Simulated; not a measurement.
`F[CH2][InH][F]` → `[CH]F` + `[F][InH2]`  (formal loss of a carbene)

Program: an electronic-structure code. Geometries: PBE0-D4/def2-TZVP. ΔE: electronic, gas phase. CBS: MP2 limit from def2 TZ/QZ plus the TZ coupled-cluster correction, frozen cores. This one scheme is used for every species. DFT in def2-TZVPP. def2 core potentials past Kr. For In outer-core shells are correlated without core-valence functions, which leaves a few kJ/mol of doubt a bond. One conformer a species, not always the lowest.

```tsv
species	r2SCANh-D4 energy (Eh)
`F[CH2][InH][F]`	-429.77371
`[CH]F`	-138.38712
`[F][InH2]`	-291.23997
```

Task: Work out ΔE.

Result: ΔE = (-138.38712) + (-291.23997) − (-429.77371) = 0.14662 Eh = +385.0 kJ/mol. CCSD(T)/CBS gives +366.0 kJ/mol.

Task: What do rigid-rotor, harmonic-oscillator terms from PBE0-D4/def2-TZVP frequencies (298.15 K, 1 bar) make of the CCSD(T)/CBS value? (Best estimate.)

Result: the program gave: ΔZPE = -28.2 kJ/mol, ΔH = +341.4 kJ/mol, ΔS = 146 J/(mol·K), ΔG = +297.8 kJ/mol. Modes under 50 cm⁻¹ make the entropy rough.

Largest T1 diagnostic among the species: 0.018.

The D4 term adds +7.5 kJ/mol with B3LYP and +4.0 kJ/mol with PBE0; it sums over pairs of atoms, weighted by their polarisabilities, and B3LYP, whose exchange is more repulsive, gets the larger term. From BLYP to BHLYP (50 % exact exchange), in def2-TZVPP and without D4, ΔE moves by +10.7 kJ/mol. In def2-TZVPP, CCSD(T) changes the Hartree–Fock value by +47.9 kJ/mol (the triples alone add +3.6 kJ/mol) and MP2 changes it by +77.7 kJ/mol.

B3LYP here is the variant with VWN-RPA as its local correlation; programs differ in this.

Wall-clock times of runs on species here (3 to 7 atoms): PBE0-D4/def2-TZVPP single point (3 runs), 0.71 to 2.5 s each; r2SCANh-D4/def2-TZVPP single point (3 runs), 1.2 to 4.1 s each; CCSD(T)/def2-TZVPP single point (3 runs), 1.8 to 98 s each; PBE0-D4/def2-TZVP relaxation (3 runs), 6 to 38 s each; PBE0-D4/def2-TZVP vibrational analysis (3 runs), 5.5 to 99 s each. They ran on 2 threads of Arm Neoverse V2 (where recorded). Some hosts were shared, so the times are rough. The program was a development build.
